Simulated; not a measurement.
`CC(C)(C)[NH][Ga]([Cl])[Cl]` + `[OH][Ge][Cl]` → `CC(C)(C)[O][Ge][Cl]` + `[NH2][Ga]([Cl])[Cl]`  (substitution at a C–N bond)

Computed with an electronic-structure code on PBE0-D4/def2-TZVP structures; ΔE is electronic, products minus reactants. CCSD(T)/CBS adds triple-zeta CCSD(T) − MP2 to the extrapolated MP2 energy (def2 sets, frozen cores). DFT in def2-TZVPP. For Ga, Ge outer-core shells are correlated without core-valence functions, which leaves a few kJ/mol of doubt a bond. Scalar relativity is left out up to krypton. Each species was taken in one conformer, which may not be the lowest.

```tsv
species	LDA (SPW92) energy (Eh)
`CC(C)(C)[NH][Ga]([Cl])[Cl]`	-3050.76721
`[OH][Ge][Cl]`	-2607.97635
`CC(C)(C)[O][Ge][Cl]`	-2763.79142
`[NH2][Ga]([Cl])[Cl]`	-2894.94947
```

Work out ΔE.

ΔE = (-2763.79142) + (-2894.94947) − (-3050.76721) − (-2607.97635) = 0.00267 Eh = +1.7 kcal/mol. CCSD(T)/CBS gives +1.7 kcal/mol.

Largest T1 diagnostic among the species: 0.014.

At CCSD(T), def2-SVP lies −1.2 kcal/mol from the extrapolated value and def2-TZVPP +0.3 kcal/mol. Leaving LDA and LC-ωPBE aside and taking each functional with its dispersion term where it has one, the values, not all of them listed here, spread over 2.0 kcal/mol, from CAM-B3LYP-D4 to revPBE-D4. In def2-TZVPP, CCSD(T) changes the Hartree–Fock value by +2.9 kcal/mol (the triples alone add +0.1 kcal/mol) and MP2 changes it by +3.6 kcal/mol.

Wall-clock times of runs on species here: PBE0-D4/def2-TZVP vibrational analysis (3 runs), 77 s to 2.3 min each. They ran on 2 to 4 threads of AMD EPYC 7R13 or Arm Neoverse V1 (where recorded), plus one NVIDIA H100 GPU for one of the runs. Some shared hosts and GPUs; development build.
